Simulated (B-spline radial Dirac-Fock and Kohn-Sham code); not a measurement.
Level of theory: Dirac-Fock energy differences between relaxed states, corrected for Breit and QED terms; a B-spline atomic structure program. Correlation energy is missing from these numbers.

**Question.** An atom or ion in its tabulated ground configuration has these computed binding energies (the last is its least bound level). Which is it?

| level | binding energy (eV) |
| --- | --- |
| L2 | 23267.8 |
| L3 | 18827.3 |
| M1 | 6458.0 |
| N2 | 1762.8 |
| N6 | 775.1 |
| O4 | 413.2 |
| P1 | 304.2 |

**Answer.** Am¹⁶⁺: Z = 95 with 79 electrons, [Xe] 4f14 5d10 6s1.

**Question.** Identify the element and charge state from the binding energies below (tabulated ground configuration; the least bound level is included).

| level | binding energy (eV) |
| --- | --- |
| K | 169931.1 |
| M2 | 9609.5 |
| M5 | 6519.7 |
| N7 | 1841.2 |
| O1 | 1601.8 |
| O3 | 1313.6 |
| O4,5 | 1139.1 |

**Answer.** Bh³⁴⁺: Z = 107 with 73 electrons, [Xe] 4f14 5d5. The hydrogen-like estimate √(E/Ry) = 111.8 for the K level lies 4.8 above Z (screening lowers it, relativity raises it); the outermost level, at 1139.1 eV, points to the charge.

**Question.** An atom or ion in its tabulated ground configuration has these computed binding energies (the last is its least bound level). Which is it?

| level | binding energy (eV) |
| --- | --- |
| 2s | 5088.8 |
| 2p3/2 | 4517.3 |
| 3s | 1315.3 |
| 3p1/2 | 1183.6 |
| 3d5/2 | 895.9 |
| 4p1/2 | 430.3 |
| 4p3/2 | 419.2 |

**Answer.** Sb¹⁵⁺: Z = 51 with 36 electrons, [Ar] 3d10 4s2 4p6.

**Question.** Identify the element and charge state from the binding energies below (tabulated ground configuration; the least bound level is included).

```csv
level,binding energy (eV)
2p1/2,19248.4
2p3/2,16530.2
3s,6364.8
3p1/2,6043.1
4p1/2,2621.9
4p3/2,2428.0
4d,2177.0
```

**Answer.** Rn⁴²⁺: Z = 86 with 44 electrons, [Kr] 4d8.

**Question.** An atom or ion in its tabulated ground configuration has these computed binding energies (the last is its least bound level). Which is it?

| level | binding energy (eV) |
| --- | --- |
| K | 128858.2 |
| L1 | 29923.9 |
| L2 | 29147.7 |
| M1 | 11844.8 |
| M2,3 | 10778.8 |

**Answer.** Pu⁷⁷⁺: Z = 94 with 17 electrons, [Ne] 3s2 3p5. The hydrogen-like estimate √(E/Ry) = 97.3 for the K level lies 3.3 above Z (screening lowers it, relativity raises it); the outermost level, at 10778.8 eV, points to the charge.
